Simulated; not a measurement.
The mendelevium ion Md2.25+, 98.75 electrons, occupied as [Xe] 4f14 5d10 5f(up 6.5, down 6.5) 6p6 6s(up 1, down 0.75) (fractional occupations, a model configuration). Method: scalar-relativistic Kohn-Sham, PBEsol, spin-polarised, spherical densities, finite nucleus; Fermi nuclear charge, rms radius 5.89 fm (estimated from 0.836 A^(1/3) + 0.57 fm); computed with a radial shooting solver on a logarithmic mesh with Libxc functionals.

Radial electron density D(r) = 4 pi r^2 rho(r):

```
   r/bohr * D(r) (the largest magnitude, 203, reaches the edge; | marks zero)
 0.002151 |                     *
 0.002484 |                        *
 0.002869 |                           *
  0.00334 |                              *
 0.003857 |                                 *
 0.004454 |                                    *
 0.005186 |                                      *
 0.005989 |                                       *
 0.006916 |                                        *
 0.007987 |                                        *
 0.009299 |                                      *
  0.01074 |                                     *
   0.0124 |                                   *
  0.01444 |                                  *
  0.01667 |                                   *
  0.01926 |                                     *
  0.02224 |                                         *
  0.02589 |                                              *
   0.0299 |                                                   *
  0.03453 |                                                      *
   0.0402 |                                                      *
  0.04643 |                                                  *
  0.05362 |                                              *
  0.06192 |                                           *
  0.07209 |                                            *
  0.08325 |                                                *
  0.09615 |                                                    *
   0.1119 |                                                     *
   0.1293 |                                               *
   0.1493 |                                       *
   0.1724 |                                  *
   0.2007 |                                   *
   0.2318 |                                       *
   0.2677 |                                       *
   0.3116 |                                 *
   0.3599 |                       *
   0.4157 |                *
     0.48 |              *
   0.5588 |              *
   0.6454 |             *
   0.7454 |           *
   0.8677 |        *
    1.002 |      *
    1.157 |    *
    1.337 |   *
    1.556 |  *
    1.797 | *
    2.075 |*
    2.416 *
     2.79 *
    3.222 *
    3.721 *
    4.332 *
    5.003 *
```

D(r) has 5 maxima, at r = 0.00703, 0.0368, 0.105, 0.251, 0.568 bohr, and minima at 0.0148, 0.0650, 0.181, 0.516 bohr, inside which lie 1.81, 10.68, 30.21, 63.66 electrons.

Cost: the calculation behind this took 0.31 s of wall time on one thread (processor not recorded).
